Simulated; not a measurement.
Reactions of C2H6B2 (`BB1CC1`).

Computed with an electronic-structure code on PBE0-D4/def2-TZVP structures; ΔE is electronic, products minus reactants. CBS: MP2 limit from def2 TZ/QZ plus the TZ coupled-cluster correction, frozen cores. This one scheme is used for every species. DFT in def2-TZVPP. For As outer-core shells are correlated without core-valence functions, which leaves a few kJ/mol of doubt a bond. Scalar relativity is left out up to krypton. Each species was taken in one conformer, which may not be the lowest.

```tsv
reaction	ωB97X-V (eV)	CCSD/CBS(def2) (eV)	MP2/CBS(def2) (eV)	CCSD(T)/CBS(def2) (eV)
`BB1CC1` + `CB[SiH3]` → `[SiH3]BB1CC1` + `BC`	-0.15	-0.16	-0.20	-0.19
`BB1CC1` + `CC` → `CCB1CC1` + BH₃	0.34	0.31	0.27	0.33
`BB1CC1` + `C[AsH]C` → `C[AsH]B1CC1` + `BC`	-0.35	-0.40	-0.45	-0.40
`BB1CC1` + `[SiH3]SS[SiH3]` → `[SiH3]BB1CC1` + `[SiH3]SS`	0.62	0.64	0.75	0.63
```

Largest T1 diagnostic: 0.016, for `[SiH3]BB1CC1`.

Wall-clock times of runs on species here: PBE0-D4/def2-TZVP vibrational analysis (7 runs), 3.5 s to 2.9 min each. They ran on 2 threads of AMD EPYC 7B13 or Arm Neoverse V1 (where recorded). Some shared hosts; development build.
